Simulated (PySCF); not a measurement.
Intended: HCl₂Ge, doublet, at a GFN2-xTB geometry, PySCF with BLYP/6-31G, TDA.

PySCF was given this input:
```python
from pyscf import gto, scf, dft, tdscf

mol = gto.Mole()
mol.atom = '''
    Cl   -0.552553   -1.706372   -0.356326
    Ge    0.512318    0.002009    0.420049
    Cl   -0.523757    1.703936   -0.407760
    H     1.903101   -0.022888   -0.452117
'''
mol.basis = '6-31g'
mol.charge = 0
mol.spin = 1
mol.verbose = 3
mol.build()

mf = dft.UKS(mol)
mf.xc = 'blyp'
mf.max_cycle = 2
mf.kernel()
td = mf.TDA()
td.nstates = 5
td.kernel()
td.analyze()
```

The log (banner, timings and long lists left out):

```
SCF not converged.
SCF energy = -2997.27452939252 after 2 cycles  <S^2> = 0.75244826  2S+1 = 2.0024468

WARN: Ground state SCF is not converged

Excitation energies (eV)
[0.52342234 0.99554652 1.4055154  3.07646882 3.40795894]

** Excitation energies and oscillator strengths **
Excited State   1:      0.52342 eV   2368.72 nm  f=0.0000
Excited State   2:      0.99555 eV   1245.39 nm  f=0.0011
Excited State   3:      1.40552 eV    882.13 nm  f=0.0299
Excited State   4:      3.07647 eV    403.01 nm  f=0.0129
Excited State   5:      3.40796 eV    363.81 nm  f=0.0011
```

**Question.** Find the mistake and give the fix.

**Answer.** The response ran on an unconverged SCF. The run doesn't converge: `WARN: Ground state SCF is not converged`. Mend: converge the SCF first.
```diff
 mf.xc = 'blyp'
-mf.max_cycle = 2
 mf.kernel()
```
The mended run converges to -2997.65458 Eh.
